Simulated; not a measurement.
Isolated molecules relaxed with PBE0-D4/def2-TZVP; ΔE leaves out vibrations. CBS: MP2 limit from def2 TZ/QZ plus the TZ coupled-cluster correction, frozen cores. DFT in def2-TZVPP. B3LYP here is the variant with VWN-RPA as its local correlation; programs differ in this. def2 core potentials past Kr. For Sb outer-core shells are correlated without core-valence functions, which leaves a few kJ/mol of doubt a bond. One conformer a species, not always the lowest.

Consider the redistribution: `[CH3][Sb]([CH3])[OH]` + `OB([SiH3])O[SiH3]` → `[CH3][Sb]([CH3])[SiH3]` + `OB(O)O[SiH3]`.

`[CH3][Sb]([CH3])[OH]`:

```xyz
11

C    -1.018   -1.296    0.151
Sb    0.884   -0.549   -0.497
C     0.158    1.447   -0.787
O     1.507   -0.185    1.348
H    -1.744   -1.227   -0.662
H    -1.351   -0.690    0.994
H    -0.929   -2.337    0.463
H     0.978    2.112   -1.059
H    -0.592    1.461   -1.581
H    -0.291    1.784    0.148
H     2.396   -0.520    1.481
```

`OB([SiH3])O[SiH3]`:

Cartesian coordinates in Å:
```
O -2.021 -0.425 -1.213
B -0.874 -0.161 -0.539
Si 0.088 1.588 -0.958
O -0.430 -1.073 0.375
Si 0.868 -1.167 1.390
H -2.408 -1.270 -0.954
H 1.471 1.323 -1.447
H 0.212 2.426 0.269
H -0.636 2.372 -1.993
H 1.640 -2.386 1.049
H 0.366 -1.262 2.782
H 1.725 0.036 1.241
```

`[CH3][Sb]([CH3])[SiH3]`:

```xyz
13

C    -1.234    1.277   -0.702
Sb   -0.794    0.054    1.031
C    -0.634   -1.799   -0.079
Si    1.730    0.519    0.897
H    -0.560    1.037   -1.524
H    -2.264    1.089   -1.008
H    -1.131    2.330   -0.440
H    -0.035   -1.659   -0.978
H    -0.175   -2.562    0.551
H    -1.637   -2.127   -0.355
H     2.223    0.326   -0.497
H     2.030    1.918    1.310
H     2.483   -0.402    1.793
```

`OB(O)O[SiH3]`:

Cartesian coordinates in Å:
```
O -0.536 -1.481 0.638
B -0.988 -0.288 0.156
O -2.331 -0.043 0.102
O -0.088 0.647 -0.267
Si 1.564 0.595 -0.305
H -1.250 -2.064 0.908
H -2.525 0.826 -0.255
H 2.113 0.423 1.063
H 2.033 -0.510 -1.177
H 2.008 1.895 -0.862
```

**Question.** Is it downhill or uphill in electronic energy at CCSD(T)/CBS, and by how much? (Estimate.)

**Answer.** The program gave: Downhill: ΔE = -1.64 eV.

**Question.** What do these levels give: PBE-D4, PBE0-D4, B3LYP-D4, ωB97X-V, PBE0, B3LYP, SCS-MP2/def2-TZVPP, CCSD/def2-TZVPP, HF/def2-QZVPP, SCS-MP2/def2-QZVPP, MP2/CBS(def2), CCSD/CBS(def2)? (Estimate.)

**Answer.** The calculation gave: PBE-D4 -1.57, PBE0-D4 -1.71, B3LYP-D4 -1.63, ωB97X-V -1.59, PBE0 -1.70, B3LYP -1.62, SCS-MP2/def2-TZVPP -1.68, CCSD/def2-TZVPP -1.72, HF/def2-QZVPP -1.82, SCS-MP2/def2-QZVPP -1.65, MP2/CBS(def2) -1.70, CCSD/CBS(def2) -1.67 eV.

Largest T1 diagnostic among the species: 0.014.

From PBE to PBE0 (25 % exact exchange), in def2-TZVPP and without D4, ΔE moves by −0.14 eV. In def2-TZVPP, CCSD(T) changes the Hartree–Fock value by +0.17 eV (the triples alone add +0.03 eV) and MP2 changes it by +0.11 eV.

Wall-clock times of runs on species here (10 to 13 atoms): PBE-D4/def2-TZVPP single point (4 runs), 2 to 5.5 s each; PBE0-D4/def2-TZVPP single point (4 runs), 2.1 to 6.5 s each; wB97X-V/def2-TZVPP single point (4 runs), 6 to 18 s each; MP2/def2-QZVPP single point (4 runs), 16 to 54 s each; CCSD(T)/def2-TZVPP single point (4 runs), 2.1 to 9.3 min each; PBE0-D4/def2-TZVP vibrational analysis (2 runs), 1.9 to 6.4 min each. They ran on 4 threads of Arm Neoverse V1 or Arm Neoverse V2 (where recorded). Some hosts were shared, and the program was a development build.
